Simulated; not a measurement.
Reaction (ligand exchange at the Si–C bond): `[BH2][GeH2][CH2][SiH3]` + `CS[Si]O` → `CS[Si]O[SiH3]` + `[BH2][GeH2][CH3]`

Calculated with an electronic-structure code (gas phase, PBE0-D4/def2-TZVP geometries, no zero-point term in ΔE). CCSD(T)/CBS adds triple-zeta CCSD(T) − MP2 to the extrapolated MP2 energy (def2 sets, frozen cores). This one scheme is used for every species. DFT in def2-TZVPP. B3LYP here is the variant with VWN-RPA as its local correlation; programs differ in this. For Ge outer-core shells are correlated without core-valence functions, which leaves a few kJ/mol of doubt a bond. Scalar relativity is left out up to krypton. Each species was taken in one conformer, which may not be the lowest.

`[BH2][GeH2][CH2][SiH3]`:

```xyz
13

B     0.383   -1.738    1.472
Ge    1.277   -0.338    0.257
C     0.083    0.315   -1.164
Si   -1.369    1.267   -0.482
H    -0.561   -2.366    1.093
H     0.817   -1.977    2.559
H     1.813    0.872    1.050
H     2.507   -1.019   -0.393
H    -0.275   -0.552   -1.725
H     0.654    0.943   -1.853
H    -0.902    2.513    0.185
H    -2.349    1.638   -1.538
H    -2.077    0.442    0.539
```

`CS[Si]O`:

Cartesian coordinates in Å:
```
C 0.527 -1.353 -0.541
S 0.652 0.434 -0.259
Si -1.198 0.762 0.779
O -1.123 2.386 1.055
H 1.368 -1.850 -0.060
H 0.552 -1.549 -1.612
H -0.405 -1.743 -0.126
H -0.374 2.913 0.763
```

`CS[Si]O[SiH3]`:

```xyz
11

C    -2.191   -0.359   -0.261
S    -1.832   -1.074    1.365
Si    0.251   -0.810    1.776
O     0.771   -0.029    0.414
Si    2.150    0.593   -0.237
H    -1.288    0.071   -0.691
H    -2.949    0.413   -0.141
H    -2.574   -1.145   -0.911
H     2.430   -0.109   -1.514
H     3.291    0.410    0.696
H     1.941    2.038   -0.496
```

`[BH2][GeH2][CH3]`:

Z-matrix (Å, degrees):
```
Ge
C 1 1.959
B 1 2.058 2 115.1
H 1 1.547 2 109.0 3 -121.8
H 1 1.546 2 109.2 3 123.0
H 2 1.091 1 110.2 3 59.4
H 2 1.091 1 110.2 3 -60.2
H 2 1.090 1 110.7 3 179.6
H 3 1.195 1 119.9 2 178.0
H 3 1.196 1 122.3 2 -2.4
```

| level | ΔE (kcal/mol) | difference from CCSD(T)/CBS |
| --- | --- | --- |
| r2SCAN-D4 | -20.9 | -0.1 |
| PBE0-D4 | -19.2 | 1.6 |
| B2PLYP | -22.7 | -1.9 |
| r2SCAN | -20.9 | -0.1 |
| PBE0 | -19.3 | 1.5 |
| B3LYP | -23.0 | -2.2 |
| HF/def2-TZVPP | -26.2 | -5.4 |
| SCS-MP2/def2-TZVPP | -22.4 | -1.6 |
| HF/CBS(def2) | -26.7 | -5.9 |
| MP2/CBS(def2) | -20.6 | 0.2 |
| CCSD(T)/CBS | -20.8 | 0 |

Largest T1 diagnostic among the species: 0.014.

In def2-TZVPP, CCSD(T) changes the Hartree–Fock value by +5.0 kcal/mol (the triples alone add +0.6 kcal/mol) and MP2 changes it by +5.1 kcal/mol.

CCSD(T)/CBS has its own doubt, a few kJ/mol and more with outer-core shells, so smaller differences from it don't rank the levels.

Wall-clock times of runs on species here (8 to 13 atoms): PBE0-D4/def2-TZVPP single point (4 runs), 2.6 to 3.3 s each on 2 to 4 threads; r2SCAN-D4/def2-TZVPP single point (4 runs), 3.4 to 5.5 s each on 2 to 4 threads; PBE0-D4/def2-TZVP relaxation (4 runs), 15 to 59 s each on 2 to 4 threads; CCSD(T)/def2-TZVPP single point (4 runs), 15 s to 3.5 min each on 2 to 4 threads, plus one NVIDIA H100 GPU for one of the runs; PBE0-D4/def2-TZVP vibrational analysis (2 runs), 1.8 to 2.1 min each on 2 to 4 threads. They ran on various AMD EPYC, Arm Neoverse and Intel Xeon processors. The hosts and some GPUs were shared, so the times are rough. The program was a development build.
